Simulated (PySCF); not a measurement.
B(F)2(Cl)(HOMe) (CH4BClF2O), SMILES CO.B(F)(Cl)F (of its parts, which are bonded in the computed structure), neutral, multiplicity 1.

Geometry optimised at B3LYP-D3(BJ)/def2-SVP.

Level of theory: TDDFT-PBE/def2-SVPD run with PySCF.

Vertical excitations. Isolated molecule, no solvent.

Computed UV-visible absorptions:
```tsv
state	energy (eV)	λ (nm)	f	main pairs
S1	5.91	210	0.003	HOMO→LUMO 100 %
S2	6.16	201	0.020	HOMO−1→LUMO 100 %
S3	7.09	175	0.005	HOMO→LUMO+1 100 %
S4	7.30	170	0.005	HOMO−1→LUMO+1 100 %
S5	7.55	164	0.038	HOMO−2→LUMO 98 %
S6	7.79	159	0.013	HOMO−3→LUMO 96 %
S7	7.82	158	0.041	HOMO→LUMO+2 98 %
S8	8.05	154	0.048	HOMO−1→LUMO+2 98 %
S9	8.07	154	0.003	HOMO−4→LUMO 99 %
S10	8.11	153	0.003	HOMO→LUMO+3 99 %
T1	5.88	211	0	HOMO→LUMO 100 %
T2	6.08	204	0	HOMO−1→LUMO 100 %
T3	7.06	176	0	HOMO→LUMO+1 100 %
T4	7.27	171	0	HOMO−1→LUMO+1 100 %
```
Triplets are in the Tamm–Dancoff approximation, which puts them higher than full response would, so one can lie above its singlet here.
